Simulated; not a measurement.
CHF$_{3}$K (charge +1), closed shell: a trajectory.

Input (in.yaml):

```yaml
crystal:
  periodic: [false, false, false]
  atoms:
    - {symbol: K, position_ang: [-0.071796, 0.418016, -2.630573]}
    - {symbol: F, position_ang: [1.060461, 0.630601, 0.192377]}
    - {symbol: C, position_ang: [0.016663, -0.096774, 0.606595]}
    - {symbol: F, position_ang: [-1.088481, 0.565470, 0.246721]}
    - {symbol: F, position_ang: [0.033676, -1.237039, -0.094835]}
    - {symbol: H, position_ang: [0.049478, -0.280273, 1.679715]}
basis:
  gaussian: {orbitals: cc-pVDZ}
total_charge: 1
hamiltonian: {xc: pbe, dispersion: d4}
md: {n_steps: 40, timestep: 0.25, temperature: 1500, ensemble: nvt_langevin, seed: 20, friction: 0.01, initial_velocities: maxwell_boltzmann}
```

Launched with

```bash
dft run in.yaml --threads 4 --pin off --events-out ev --progress --plain --max-ram 9574MiB
```

What the program printed:

```
Functional definition: PBE
  name "PBE"
  cite "Perdew, Burke & Ernzerhof, Phys. Rev. Lett. 77, 3865 (1996) doi:10.1103/PhysRevLett.77.3865"
  parent pbe
  parameter kappa = 0.804
  parameter beta = 0.06672455060314922
  exchange = pbe_x(kappa = kappa, mu = beta*pi^2/3)
  correlation = pbe_c(beta = beta)
Error: . the basis set cc-pVDZ has no functions for K
```

Hardware: 4 CPU threads of an Arm Neoverse V2, shared host. Wall time about 0.05 s.


The program refused the input.